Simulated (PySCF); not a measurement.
Zr(C5H4B(OH)2)Cl3, C5H6BCl3O2Zr (singlet state).
Cartesian coordinates in Å at the PBE0-D3(BJ)/def2-SVP level; atoms count from 1:
```
atom  x, y, z in Å
Zr1   -0.0142    0.8714   -1.4632
C2     0.0036   -0.3251    0.6945
B3     0.2045   -1.8726    0.5748
O4     1.4642   -2.3091    0.3034
O5    -0.8918   -2.6559    0.7487
C6    -1.2425    0.3672    0.6401
C7    -0.9938    1.7550    0.6722
C8     0.4122    1.9428    0.7515
C9     1.0211    0.6677    0.7755
H10    1.5748   -3.2591    0.2082
H11   -0.7659   -3.5949    0.5855
H12   -2.2165   -0.1141    0.5515
H13   -1.7400    2.5466    0.6196
H14    0.9268    2.9039    0.7734
H15    2.0908    0.4668    0.8130
Cl16   2.2028    0.8860   -2.2585
Cl17  -1.0479    2.7433   -2.4530
Cl18  -1.0447   -1.0028   -2.4595
```

NICS = −σ at a ghost point: NICS(0) at the centroid of the ring atoms, NICS(1) 1 Å to either side along the normal of their mean plane, zz for the tensor component along that normal. Level: GIAO KT2/pcSseg-1 (def2-TZVP on Zr) (PySCF, non-relativistic apart from core potentials, gas phase) on the PBE0-D3(BJ)/def2-SVP geometry, one conformer. Atoms past krypton carry core potentials. Spin–orbit coupling is left out although an atom past zinc is present.

Ring bond lengths (Å): C2–C6 1.427, C6–C7 1.410, C7–C8 1.421, C8–C9 1.413, C9–C2 1.424.

Problem. Give the NICS values of each ring in ppm.

Solution. 
```tsv
ring	type	NICS(0)	NICS(1), two faces	NICS(1)zz, two faces	rms pucker (Å)	centre to ring atoms, mean (Å)
C2–C6–C7–C8–C9	5-membered carbocycle	-17.2	-11.0 / -25.9	-26.9 / -16.7	0.00	1.21
```

Problem. What do they say, and how far can they be read as aromaticity?

Solution. 
- C2–C6–C7–C8–C9: mean NICS(1)zz -21.8 ppm, shielded. C2, C6, C7, C8, C9 have four or more neighbours, so the value isn't read as a sign of a π ring current. The two faces differ by 10.2 ppm, so no symmetry operation interchanges them.

Problem. How shielded are the nuclei of the rings and their hydrogens (means over atoms taken as equivalent)?

Solution. 
```tsv
atoms	environment	σ isotropic (ppm)	principal values of the symmetric part, first atom (ppm)
C2	carbon bonded to B, 2 C and Zr	67.7	18.5, 24.2, 160.3
C6 (×2)	carbon bonded to 2 C, Zr and H	64.6	-0.1, 41.4, 153.9
C7 (×2)	carbon bonded to 2 C, Zr and H	68.0	4.0, 42.2, 154.7
H12 (×2)	hydrogen on carbon	24.18	21.9, 25.4, 25.7
H13 (×2)	hydrogen on carbon	24.66	22.9, 23.7, 26.9
```

Problem. How do the values depend on the level or the medium?

Solution. 
```tsv
level	NICS(0), C2–C6–C7–C8–C9	mean NICS(1)zz, C2–C6–C7–C8–C9
KT2/pcSseg-1 (def2-TZVP on Zr), gas	-17.2	-21.8
PBE0/pcSseg-1 (def2-TZVP on Zr), gas	-17.4	-24.7
```

The geometry is the same throughout.

Time: 2.2 min wall; peak memory 1.4 GiB. Hardware: one thread, Arm Neoverse V1 (aarch64), no GPU, shared host with 32 logical CPUs at a one-minute load of 23. This is the whole shielding run at KT2/pcSseg-1 (def2-TZVP on Zr), SCF included.
